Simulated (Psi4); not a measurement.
C5H9O2, charge -1, singlet, geometry from GFN2-xTB (a state made from the parent by changing its charge) (a gas-phase anion, which may not be bound at this level), atoms displaced at random by about 0.03 Å a coordinate; Psi4 1.11 with PBE/STO-3G, gradient.

Psi4 was given this input:
```
memory 2 GB

molecule {
-1 1
C     0.63537095    1.20797755    1.03346644
C     0.39785839   -0.07835203    0.25626154
C    -0.04165971   -1.17445539    1.37918042
C     1.63477705   -0.58016988   -0.40123725
C    -0.83679420    0.12698342   -0.75282681
O    -1.90179374    0.22986602   -0.20618376
O    -0.46349658    0.23569103   -1.87910563
H     0.93037700    2.06368158    0.27880684
H     1.40227967    1.13075840    1.81687909
H    -0.22852911    1.62139546    1.51859012
H     0.67469704   -1.18061921    2.24459894
H    -1.02582217   -0.83493455    1.72722313
H    -0.15055219   -2.11994336    0.93208438
H     1.89904632    0.13391961   -1.14764654
H     1.45515119   -1.56315157   -0.82174059
H     2.54892962   -0.63427082    0.34703902
symmetry c1
no_reorient
no_com
}

set {
  basis sto-3g
}

gradient('pbe')
print_variables()
```

### Question
Predict the main parts of the log of this Psi4 run.

### Answer

```
gradient() will perform analytic gradient computation.

   => Loading Basis Set <=

    Name: STO-3G
    Role: ORBITAL
    Keyword: BASIS

         ---------------------------------------------------------
                                   SCF
               by Justin Turney, Rob Parrish, Andy Simmonett
                          and Daniel G. A. Smith
                              RKS Reference
         ---------------------------------------------------------

  ==> Geometry <==

    Molecular point group: c1
    Full point group: C1

    Geometry (in Angstrom), charge = -1, multiplicity = 1:

       Center              X                  Y                   Z               Mass
    ------------   -----------------  -----------------  -----------------  -----------------
         C            0.635370950000     1.207977550000     1.033466440000    12.000000000000
         C            0.397858390000    -0.078352030000     0.256261540000    12.000000000000
         C           -0.041659710000    -1.174455390000     1.379180420000    12.000000000000
         C            1.634777050000    -0.580169880000    -0.401237250000    12.000000000000
         C           -0.836794200000     0.126983420000    -0.752826810000    12.000000000000
         O           -1.901793740000     0.229866020000    -0.206183760000    15.994914619570
         O           -0.463496580000     0.235691030000    -1.879105630000    15.994914619570
         H            0.930377000000     2.063681580000     0.278806840000     1.007825032230
         H            1.402279670000     1.130758400000     1.816879090000     1.007825032230
         H           -0.228529110000     1.621395460000     1.518590120000     1.007825032230
         H            0.674697040000    -1.180619210000     2.244598940000     1.007825032230
         H           -1.025822170000    -0.834934550000     1.727223130000     1.007825032230
         H           -0.150552190000    -2.119943360000     0.932084380000     1.007825032230
         H            1.899046320000     0.133919610000    -1.147646540000     1.007825032230
         H            1.455151190000    -1.563151570000    -0.821740590000     1.007825032230
         H            2.548929620000    -0.634270820000     0.347039020000     1.007825032230

  Running in c1 symmetry.

  Rotational constants: A =      0.11296  B =      0.08100  C =      0.06819 [cm^-1]
  Rotational constants: A =   3386.58134  B =   2428.39055  C =   2044.17483 [MHz]
  Nuclear repulsion =  318.853150743408833

  Charge       = -1
  Multiplicity = 1
  Electrons    = 56
  Nalpha       = 28
  Nbeta        = 28

  ==> Algorithm <==

  SCF Algorithm Type is DF.
  DIIS enabled.
  MOM disabled.
  Fractional occupation disabled.
  Guess Type is SAD.
  Energy threshold   = 1.00e-08
  Density threshold  = 1.00e-08
  Integral threshold = 1.00e-12

  ==> Primary Basis <==

  Basis Set: STO-3G
    Blend: STO-3G
    Number of shells: 30
    Number of basis functions: 44
    Number of Cartesian functions: 44
    Spherical Harmonics?: true
    Max angular momentum: 1

  ==> DFT Potential <==

   => LibXC <=

    Version 7.1.2
    S. Lehtola, C. Steigemann, M. J. T. Oliveira, and M. A. L. Marques,  SoftwareX 7, 1–5 (2018) (10.1016/j.softx.2017.11.002)

   => Composite Functional: PBE <=

    PBE GGA Exchange-Correlation Functional

    J.P. Perdew et. al., Phys. Rev. Lett., 77(18), 3865-3868, 1996

    Deriv               =              1
    GGA                 =           TRUE
    Meta                =          FALSE

    Exchange Hybrid     =          FALSE
    MP2 Hybrid          =          FALSE

   => Exchange Functionals <=

    1.0000     XC_GGA_X_PBE

   => Correlation Functionals <=

    1.0000     XC_GGA_C_PBE

   => LibXC Density Thresholds  <==

    XC_GGA_C_PBE:  1.00E-12
    XC_GGA_X_PBE:  1.00E-15

   => Molecular Quadrature <=

    Radial Scheme          =       TREUTLER
    Pruning Scheme         =           NONE
    Nuclear Scheme         =       TREUTLER

    Blocking Scheme        =         OCTREE
    BS radius alpha        =              1
    Pruning alpha          =              1
    Radial Points          =             75
    Spherical Points       =            302
    Total Points           =         334691
    Total Blocks           =           2524
    Max Points             =            256
    Max Functions          =             41
    Weights Tolerance      =       1.00E-15

   => Loading Basis Set <=

    Name: (STO-3G AUX)
    Role: JKFIT
    Keyword: DF_BASIS_SCF

  ==> Integral Setup <==

  SCF_SUBTYPE=INCORE selected. In-core MEM_DF algorithm will be used.
  Using in-core AOs.

  ==> MemDFJK: Density-Fitted J/K Matrices <==

    J tasked:                   Yes
    K tasked:                    No
    wK tasked:                   No
    Algorithm:                 Core
    Schwarz Cutoff:           1E-12
    Mask sparsity (%):       1.5496
    Fitting Condition:        1E-10

   => Auxiliary Basis Set <=

  Basis Set: (STO-3G AUX)
    Blend: DEF2-UNIVERSAL-JKFIT
    Number of shells: 229
    Number of basis functions: 691
    Number of Cartesian functions: 811
    Spherical Harmonics?: true
    Max angular momentum: 4

  Minimum eigenvalue in the overlap matrix is 2.0327469352E-01.
  Reciprocal condition number of the overlap matrix is 7.9060570613E-02.
    Using symmetric orthogonalization.

  ==> Pre-Iterations <==

  SCF Guess: Superposition of Atomic Densities via on-the-fly atomic UHF (no occupation information).

   -------------------------
    Irrep   Nso     Nmo
   -------------------------
     A         44      44
   -------------------------
    Total      44      44
   -------------------------

  ==> Iterations <==

                           Total Energy        Delta E     RMS |[F,P]|

   @DF-RKS iter SAD:  -338.65690473903925   -3.38657e+02   0.00000e+00
   @DF-RKS iter   1:  -341.25396633710631   -2.59706e+00   9.31013e-03 ADIIS/DIIS
[...]
  @DF-RKS Final Energy:  -341.36615529287332
    Total Energy =                       -341.3661552928733158
[...]
 Magnitude           :                                                    1.7281388

 ------------------------------------------------------------------------------------

         ------------------------------------------------------------
                                   SCF GRAD
                          Rob Parrish, Justin Turney,
                       Andy Simmonett, and Alex Sokolov
         ------------------------------------------------------------

  ==> Geometry <==

    Molecular point group: c1
    Full point group: C1

    Geometry (in Angstrom), charge = -1, multiplicity = 1:

       Center              X                  Y                   Z               Mass
    ------------   -----------------  -----------------  -----------------  -----------------
         C            0.635370950000     1.207977550000     1.033466440000    12.000000000000
         C            0.397858390000    -0.078352030000     0.256261540000    12.000000000000
         C           -0.041659710000    -1.174455390000     1.379180420000    12.000000000000
         C            1.634777050000    -0.580169880000    -0.401237250000    12.000000000000
         C           -0.836794200000     0.126983420000    -0.752826810000    12.000000000000
         O           -1.901793740000     0.229866020000    -0.206183760000    15.994914619570
         O           -0.463496580000     0.235691030000    -1.879105630000    15.994914619570
         H            0.930377000000     2.063681580000     0.278806840000     1.007825032230
         H            1.402279670000     1.130758400000     1.816879090000     1.007825032230
         H           -0.228529110000     1.621395460000     1.518590120000     1.007825032230
         H            0.674697040000    -1.180619210000     2.244598940000     1.007825032230
         H           -1.025822170000    -0.834934550000     1.727223130000     1.007825032230
         H           -0.150552190000    -2.119943360000     0.932084380000     1.007825032230
         H            1.899046320000     0.133919610000    -1.147646540000     1.007825032230
         H            1.455151190000    -1.563151570000    -0.821740590000     1.007825032230
         H            2.548929620000    -0.634270820000     0.347039020000     1.007825032230

  Nuclear repulsion =  318.853150743408833

  ==> Basis Set <==

  Basis Set: STO-3G
    Blend: STO-3G
    Number of shells: 30
    Number of basis functions: 44
    Number of Cartesian functions: 44
    Spherical Harmonics?: true
    Max angular momentum: 1

  ==> DFJKGrad: Density-Fitted SCF Gradients <==

    Gradient:                    1
    J tasked:                  Yes
    K tasked:                   No
    wK tasked:                  No
    Integrals threads:           1
    Schwarz Cutoff:          1E-12
    Fitting Condition:       1E-10

   => Auxiliary Basis Set <=

  Basis Set: (STO-3G AUX)
    Blend: DEF2-UNIVERSAL-JKFIT
    Number of shells: 229
    Number of basis functions: 691
    Number of Cartesian functions: 811
    Spherical Harmonics?: true
    Max angular momentum: 4

  ==> DFT Potential <==

   => LibXC <=

    Version 7.1.2
    S. Lehtola, C. Steigemann, M. J. T. Oliveira, and M. A. L. Marques,  SoftwareX 7, 1–5 (2018) (10.1016/j.softx.2017.11.002)

   => Composite Functional: PBE <=

    PBE GGA Exchange-Correlation Functional

    J.P. Perdew et. al., Phys. Rev. Lett., 77(18), 3865-3868, 1996

    Deriv               =              1
    GGA                 =           TRUE
    Meta                =          FALSE

    Exchange Hybrid     =          FALSE
    MP2 Hybrid          =          FALSE

   => Exchange Functionals <=

    1.0000     XC_GGA_X_PBE

   => Correlation Functionals <=

    1.0000     XC_GGA_C_PBE

   => LibXC Density Thresholds  <==

    XC_GGA_C_PBE:  1.00E-12
    XC_GGA_X_PBE:  1.00E-15

   => Molecular Quadrature <=

    Radial Scheme          =       TREUTLER
    Pruning Scheme         =           NONE
    Nuclear Scheme         =       TREUTLER

    Blocking Scheme        =         OCTREE
    BS radius alpha        =              1
    Pruning alpha          =              1
    Radial Points          =             75
    Spherical Points       =            302
    Total Points           =         334691
    Total Blocks           =           2524
    Max Points             =            256
    Max Functions          =             41
    Weights Tolerance      =       1.00E-15

  -Total Gradient:
     Atom            X                  Y                   Z
    ------   -----------------  -----------------  -----------------
       1       -0.031902749471    -0.051156226543     0.041509738077
       2        0.004881053094     0.045049802370    -0.094558320474
       3       -0.017404248219    -0.066832664087    -0.004102801761
       4       -0.055717110465     0.003969854361    -0.044378527920
       5       -0.052021633110     0.012142066274    -0.061035452445
       6        0.160750396666    -0.010556802613    -0.083224095682
       7       -0.056009652368    -0.016039033647     0.200001436508
       8        0.001134678290     0.030043215192    -0.028249796934
       9       -0.013285125378    -0.000621529860    -0.003866446262
      10        0.030418032903     0.000533435547    -0.011064448713
      11        0.006480231816     0.006765127301     0.007872868612
      12        0.007849281368     0.000142802551    -0.003417541340
      13        0.000462631745     0.044218610404     0.015318136204
      14       -0.011619677987    -0.014975320857     0.032002653221
      15       -0.002660205457     0.013956223593     0.010712843423
      16        0.028618749893     0.003254061971     0.026485384471

  Variable Map:
  ----------------------------------------------------------------------------
[...]
  Array Variable Map:
  ----------------------------------------------------------------------------
[...]
[...]
```
